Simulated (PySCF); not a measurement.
Structure problem from calculated spectra and properties.

Elements present: B, C, H and N. Monoisotopic mass: 124.1263 u.

* XPS: B1s 195.3 (×2), B1s 195.7, C1s 291.6 (×2), N1s 404.1 (×2), N1s 404.1, N1s 404.4 eV [ΔSCF SCAN, pcX-2 on the ionised atom, pcseg-1 elsewhere, spin-free X2C]
* Triplet: lowest triplet excitation (Tamm–Dancoff): 5.24 eV [TDA B3LYP/def2-SVPD]
* NMR, other nuclei: isotropic shieldings of nuclei other than C and H, by class: 73 (2 B), 80 (1 B), 129 (1 N), 146 (2 N), 210 (1 N) ppm [GIAO PBE0/pcSseg-1]
* Dipole: 1.83 D [B3LYP/def2-SVPD]
* Rotational structure: rotational constants A, B, C: 3.400, 1.120, 0.854 GHz [PBE0-D3(BJ)/def2-SVP]
* 13C NMR: chemical shifts (computed TMS as zero) by class: 36.7 (2 C) ppm [GIAO PBE0/pcSseg-1]

Electronic properties: PySCF, gas phase, density fitting. Levels stand in brackets. Isolated species at its PBE0-D3(BJ)/def2-SVP geometry, gas phase. NMR classes are plain means over equivalent atoms (diastereotopic ones count apart unless rotation or inversion swaps them), as if these changed places fast.

Question: Which formula fits the mass and the elements?

Answer: C2H11B3N4 (calculated 124.1263). Within 0.0003 u, CH7B7N2 would fit the mass too; the spectra decide.

Question: Give a SMILES that accounts for the data.

Answer: Numbering: `[CH3:1][N:2]([CH3:3])[B:4]1[NH:5][BH:6][NH:7][BH:8][NH:9]1`. 2 carbons fall into 1 class: N-methyl carbon [C1/C3] (36.7 ppm, 2 C). The other shieldings belong to: 73 ppm, three-coordinate boron [B6/B8]; 80 ppm, three-coordinate boron [B4]; 129 ppm, boron-bound nitrogen [N7]; 146 ppm, boron-bound nitrogen [N5/N9]; 210 ppm, boron-bound nitrogen [N2]. The core levels belong to: B1s 195.3 eV, three-coordinate boron [B6/B8]; B1s 195.7 eV, three-coordinate boron [B4]; C1s 291.6 eV, N-methyl carbon [C1/C3]; N1s 404.1 eV, boron-bound nitrogen [N5/N9]; N1s 404.1 eV, boron-bound nitrogen [N7]; N1s 404.4 eV, boron-bound nitrogen [N2]. The optimised geometry has point group C2 and is an asymmetric top. Structure: `CN(C)B1NBNBN1`. The assignments are read from this structure; whether some other isomer fits the data as well wasn't checked.

Run times: 4 timed runs behind this (inputs of 20 atoms) took 27 s to 3 min of wall time each, on one thread of AMD EPYC 9B14. Among them: PBE0/pcSseg-1 NMR shielding, 27 s; TDDFT B3LYP/def2-SVPD, 91 s; PBE0-D3(BJ)/def2-SVP geometry optimisation, 3 min. The times give a sense of scale, and aren't a controlled comparison. The hosts were shared with other jobs, which can slow a run.
